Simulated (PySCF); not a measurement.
C$_{2}$H$_{5}$O, charge +1, singlet, at a GFN2-xTB geometry.

Here is a job for PySCF.
```python
from pyscf import gto, scf, solvent

mol = gto.Mole()
mol.atom = '''
    C    -0.040461    0.726125   -0.440623
    O     0.132139    0.009983    0.799334
    C    -0.003928   -0.734496   -0.428420
    H     0.847631    1.277548   -0.733145
    H    -0.976313    1.257962   -0.567089
    H    -0.911969   -1.314489   -0.545597
    H     0.910742   -1.245641   -0.712065
    H    -0.660867   -0.005022    1.377479
'''
mol.basis = 'cc-pvdz'
mol.charge = 1
mol.spin = 0
mol.verbose = 4
mol.build()

mf = scf.RHF(mol)
mf = mf.PCM()
mf.with_solvent.method = 'IEF-PCM'
mf.with_solvent.eps = 4.7113
mf.kernel()
```

Q: What does this run give for the HOMO energy, nuclear repulsion energy, total energy, HOMO-LUMO gap?

A: 
The HOMO energy is -15.94 eV and the nuclear repulsion energy comes out as 83.1891 Eh. The total energy comes out as -153.2752 Eh and the HOMO-LUMO gap is 18.79 eV.
